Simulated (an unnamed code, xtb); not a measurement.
One start, two levels: C2H6ClGe (intended: SMILES [CH3][Ge]([CH3])[Cl]), torsions set: C1-Ge2-C3-H8 = 90 deg, H5-C1-Ge2-C3 = 180 deg.

```xyz
10

C      1.1648    -0.8920     0.8386
Ge     0.1053     0.8670     0.5922
C     -0.8154     0.7795    -1.2539
Cl    -1.5680     0.5781     1.9439
H      1.6789    -0.9190     1.7929
H      1.8933    -0.9543     0.0375
H      0.4703    -1.7226     0.7779
H     -1.7949     0.3282    -1.1301
H     -0.9312     1.7662    -1.6911
H     -0.2029     0.1689    -1.9081
```
Charge 0, spin multiplicity 2.

With GFN2-xTB as run in xtb the first stationary point (minimum) lies 0.023 eV below the start; the intended bonds are there; point group Cs.

### Question
What does PBE0/def2-TZVP, unrestricted as run in the unnamed code give from the same start?

### Answer
The same connectivity: the first stationary point (minimum) lies 0.212 eV below the start; the intended bonds are there; point group Cs.
Distances (Å): C1–Ge2 1.962, C1–H5 1.089, C1–H6 1.091, C1–H7 1.093, Ge2–C3 1.962, Ge2–Cl4 2.182, C3–H8 1.093, C3–H9 1.089, C3–H10 1.091; angles (°): Ge2–C1–H5 110.1, Ge2–C1–H6 109.8, Ge2–C1–H7 108.8, H5–C1–H6 109.4, H5–C1–H7 109.2, H6–C1–H7 109.4, C1–Ge2–C3 112.7, C1–Ge2–Cl4 106.1, C3–Ge2–Cl4 106.1, Ge2–C3–H8 108.8, Ge2–C3–H9 110.2, Ge2–C3–H10 109.8, H8–C3–H9 109.2, H8–C3–H10 109.4 (the first ones only). GFN2-xTB: This xTB method has no spin polarisation; the multiplicity only sets the occupations.
PBE0: <S²> = 0.75. Bonds are judged by distance (1.2 times the sum of covalent radii, 1.32 for bridging hydrogen, 1.5 where pieces are held stiffly; atoms across a flat four-ring of two O, N, S or halogen bridges, and doubly bridged s-block atoms, are not joined).
